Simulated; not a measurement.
Pa4+, 87 electrons, occupied as [Rn] 5f1.

Method: scalar-relativistic Kohn-Sham, AM05, spin-polarised, spherical densities, point nucleus; open shells are filled with parallel spins first (spin-orbit coupling, left out, can overturn this in heavy ions); computed with a radial shooting solver on a logarithmic mesh with Libxc functionals.

Energy parts (hartree):
| part | energy |
|---|---|
| total | -27190.4486 |
| kinetic | 31867.7913 |
| electron-nucleus | -68631.4899 |
| Hartree | 10021.8638 |
| exchange-correlation | -448.6138 |

Orbitals (lengths in bohr, moments of r in powers of bohr; r(max) is where P^2 peaks; r(90%) holds 90 % of the orbital's charge):
orbital,occ.,eigenvalue (hartree),r(max),r(90%),<1/r>
1s down,1,-4153.179,0.008279,0.0256,120.6
1s up,1,-4153.179,0.008279,0.0256,120.6
2s up,1,-774.4848,0.04910,0.0909,28.39
2s down,1,-774.4847,0.04910,0.0909,28.39
2p up,3,-645.8213,0.04186,0.0886,23.81
2p down,3,-645.8212,0.04186,0.0886,23.81
3s up,1,-195.8322,0.1389,0.221,10.47
3s down,1,-195.8289,0.1389,0.221,10.47
3p up,3,-160.0383,0.1415,0.231,9.177
3p down,3,-160.0350,0.1415,0.231,9.177
3d up,5,-128.5386,0.1155,0.217,8.528
3d down,5,-128.5359,0.1155,0.217,8.528
4s up,1,-50.54709,0.3096,0.466,4.564
4s down,1,-50.54470,0.3096,0.466,4.564
4p up,3,-38.85348,0.3306,0.507,4.021
4p down,3,-38.85133,0.3306,0.507,4.021
4d up,5,-26.93987,0.3338,0.539,3.633
4d down,5,-26.93754,0.3338,0.539,3.633
4f up,7,-14.23909,0.2904,0.562,3.287
4f down,7,-14.23569,0.2905,0.562,3.288
5s up,1,-12.23439,0.6457,0.962,2.050
5s down,1,-12.22304,0.6455,0.961,2.051
5p up,3,-8.63599,0.7176,1.09,1.769
5p down,3,-8.62080,0.7173,1.09,1.771
5d up,5,-4.81460,0.8145,1.31,1.463
5d down,5,-4.79481,0.8138,1.31,1.465
6s up,1,-3.00634,1.369,2.08,0.8931
6s down,1,-2.98385,1.370,2.09,0.8914
6p up,3,-2.09275,1.614,2.50,0.7335
6p down,3,-2.07499,1.617,2.51,0.7309
5f up,1,-1.40853,1.084,2.16,0.9440
5f down,0,-1.38669,1.083,2.17,0.9418

The highest occupied level is 5f up at -38.328 eV. For comparison, the ionisation energy in NIST's Atomic Spectra Database is 44.3 eV (theoretical). In exact Kohn-Sham theory the highest level is minus the ionisation energy, but local and semilocal functionals leave it too shallow, through self-interaction and a potential that decays too fast; potentials with the right tail come closer. Summed over all electrons, <r^2> = 47.40 bohr^2, which gives a Langevin (diamagnetic) susceptibility term of -37.5 x 10^-6 cm^3/mol.

Run time: the run behind this took 0.4 s (wall time) on one thread (processor not recorded).
